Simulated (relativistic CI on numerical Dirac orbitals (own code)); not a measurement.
Method of calculation: Dirac-Coulomb-Breit CI, separate exchange-only KLI orbitals for each configuration, model QED, unscaled Slater integrals (own radial code, finite nucleus).

CI space (outside the closed core [Ar] 3d10): 4s2 4p6 4d10 4f11, 4s2 4p6 4d9 4f12, 4s2 4p6 4d8 4f13, 4s2 4p6 4d10 4f10 5s, 4s2 4p6 4d10 4f9 5s2, 4s2 4p5 4d10 4f12, 4s2 4p6 4d10 4f10 5p, 4s2 4p6 4d10 4f9 5s 5p, 4s2 4p6 4d9 4f11 5s, 4s2 4p6 4d9 4f10 5s2, 4s2 4p6 4d8 4f12 5s, 4s2 4p4 4d10 4f13, 4s2 4p6 4d10 4f9 5p2, 4s 4p6 4d10 4f12, 4s2 4p5 4d9 4f13, 4s2 4p6 4d10 4f10 6s, 4p6 4d10 4f13, 4s 4p6 4d9 4f13, 4s 4p5 4d10 4f13, 4s 4p6 4d10 4f11 5s, 4p6 4d10 4f12 5s, 4p6 4d10 4f12 5p, 4p6 4d10 4f11 5s2. Levels of other configurations are missing.

At this charge energies of transitions that change n are usually good to better than 1 %, and those within a shell (Δn = 0) to a few per cent.

Outline of the computed level scheme of Ts LXI. Lowest level of each configuration: 4s2 4p6 4d10 4f11 4I°_15/2 at 0.000 eV; 4s2 4p6 4d10 4f10 5s 6I_17/2 at 521.571 eV.

Some strong electric-dipole decays among the lowest 45 levels: 4s2 4p6 4d10 4f10 5s 4G_11/2 → 4s2 4p6 4d10 4f11 2H°_11/2 (3.8e+07 s⁻¹); 4s2 4p6 4d10 4f10 5s 2D_5/2 → 4s2 4p6 4d10 4f11 2D°_5/2 (1.6e+07 s⁻¹); 4s2 4p6 4d10 4f10 5s 2D_5/2 → 4s2 4p6 4d10 4f11 2F°_7/2 (1.3e+07 s⁻¹).

LS names give the leading component of a level, which can be under half, so a name can repeat, a term be missing and a line seem to break the LS rules.

The run behind this took 11 s of wall time on one thread (processor not recorded).
